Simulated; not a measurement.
Problem. These are the eigenvalues of the occupied orbitals of an atom or ion with whole-number occupations (hartree). Calculated with a radial shooting solver on a logarithmic mesh with Libxc functionals: Dirac Kohn-Sham, PBE, spin-unpolarised, spherical densities, finite nucleus; Fermi nuclear charge, rms radius of each element as measured or else 0.836 A^(1/3) + 0.57 fm.

orbital  eigenvalue
1s1/2     -7383.669
2s1/2     -1513.490
2p1/2     -1478.534
2p3/2     -1037.054
3s1/2     -407.1981
3p1/2     -389.2582
3p3/2     -282.2032
3d3/2     -253.2981
3d5/2     -235.4439
4s1/2     -117.3445
4p1/2     -108.3708
4p3/2     -77.69711
4d3/2     -63.58261
4d5/2     -58.72998
4f5/2     -40.23336
4f7/2     -38.79745
5s1/2     -30.98619
5p1/2     -26.90878
5p3/2     -18.02123
5d3/2     -12.04187
5d5/2     -10.79966
6s1/2      -5.89786
6p1/2      -4.38653
5f5/2      -3.70881
5f7/2      -3.43798
6p3/2      -2.45675
6d3/2      -0.71702
7s1/2      -0.55995
6d5/2      -0.55848
7p1/2      -0.24349
7p3/2      -0.09269

Which element is it, and in what charge state? The configuration may be excited. Open shells, if any, are shared by 2j + 1.

Solution. Z = 114, flerovium, charge 0: Fl in [Rn] 5f14 6d10 7s2 7p2. The list shows which subshells hold electrons but not how many an open one holds; the 1s level, -7383.7 hartree, gives Z - s = 121.5 by -(Z - s)^2/2, which with screening and relativity narrows Z to a few neighbours, and the depths of the outer levels then fix element, charge and occupations together.

The run behind this took 0.21 s (wall time) on one thread (processor not recorded).
